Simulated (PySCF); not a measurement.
Two species compared at the same levels of theory.

First species: C7H7PSSe.
Structure used (PBE0-D3(BJ)/def2-SVP), in Å, numbered top down from 1:
```
atom  x, y, z in Å
C1     3.7756    0.1074    1.2851
C2     2.6098    0.0243    0.4301
C3     1.6255   -0.0496   -0.2806
P4     0.2324   -0.2295   -1.3372
Se5    0.1091   -1.9702   -2.4887
C6    -1.1743    0.0523   -0.2435
C7    -2.3651   -0.6338   -0.2901
C8    -3.2989   -0.1659    0.6716
C9    -2.7977    0.8643    1.4263
S10   -1.1924    1.2681    0.9826
H11    4.4574    0.9012    0.9433
H12    3.4826    0.3310    2.3226
H13    4.3279   -0.8449    1.2819
H14    0.3127    0.9769   -2.0879
H15   -2.5325   -1.4491   -0.9967
H16   -4.3003   -0.5773    0.8040
H17   -3.2899    1.4042    2.2350
```

Second species: Tc(GeMe3)(CO)5, C8H9GeO5Tc (singlet state).
SMILES: `[CH3][Ge]([CH3])([CH3])[Tc](<-[C-]#[O+])(<-[C-]#[O+])(<-[C-]#[O+])(<-[C-]#[O+])<-[C-]#[O+]`

Levels: B3LYP/def2-SVPD for dipole moment, HOMO energy, LUMO energy, HOMO–LUMO gap and static isotropic polarisability; TDDFT B3LYP/def2-SVPD for lowest singlet excitation; TDA B3LYP/def2-SVPD for lowest triplet excitation (Tamm–Dancoff); PBE0-D3(BJ)/def2-SVP for rotational constant A and rotational constant C. Geometries: PBE0-D3(BJ)/def2-SVP. Each structure is a single optimised conformer of the isolated species (atoms past krypton carry core potentials, spin–orbit coupling is left out); the electronic structure was computed with PySCF and density fitting.

Dipoles, sizes and rotational constants follow the conformer. The torsions of the flexible species, by atom-mapped SMILES:
- `[CH3:1][C:2]#[C:3][P@@H:4](=[Se:5])[c:6]1[cH:7][cH:8][cH:9][s:10]1`: C3–P4–C6–C7 -141°

```tsv
property	column X	column Y
dipole moment	0.46 D	4.91 D
HOMO energy	-6.80 eV	-5.96 eV
LUMO energy	-1.96 eV	-1.54 eV
HOMO–LUMO gap	4.84 eV	4.42 eV
lowest singlet excitation	3.85 eV	3.69 eV
lowest triplet excitation (Tamm–Dancoff)	3.76 eV	3.48 eV
static isotropic polarisability	183.8 au	159.9 au
rotational constant A	0.522 GHz	0.743 GHz
rotational constant C	0.341 GHz	0.328 GHz
```

Task: Which column belongs to which species?

Result: Column X is the second species and column Y the first. The first has 17 atoms and 114 electrons, the second 24 and 172.

Task: How does each property change from the first species to the second?

Result: dipole moment -4.45 D; HOMO energy -0.84 eV; LUMO energy -0.42 eV; HOMO–LUMO gap +0.42 eV; lowest singlet excitation +0.16 eV; lowest triplet excitation (Tamm–Dancoff) +0.28 eV; static isotropic polarisability +23.9 au; rotational constant A -0.221 GHz; rotational constant C +0.013 GHz.

On the first: No computed singlet falls in the visible range (750 to 380 nm, 1.65 to 3.26 eV); S1 lies 0.43 eV above its blue end. The polarisability is 23.70 Å³ as a volume (1 au = 0.148185 Å³), or 1.40 au for each of the 114 electrons. Relativistic effects, spin–orbit coupling among them, are left out although an element past zinc is present.

On the second: The vertical singlet–triplet gap S1 − T1 is 0.09 eV (TDDFT singlet less Tamm–Dancoff triplet). The polarisability is 27.24 Å³ as a volume (1 au = 0.148185 Å³). Atoms past krypton carry effective core potentials; spin–orbit coupling is left out.

Wall time of the runs with 17 to 24 atoms in the input: TDDFT B3LYP/def2-SVPD (2 runs), 3.6 to 10 min each; PBE0-D3(BJ)/def2-SVP geometry optimisation (2 runs), 6.3 to 9.8 min each. They ran on 1 to 2 threads of Arm Neoverse V1 or Intel Xeon 6975P-C. The times give a sense of scale, and aren't a controlled comparison. The hosts were shared, so the times are rough.
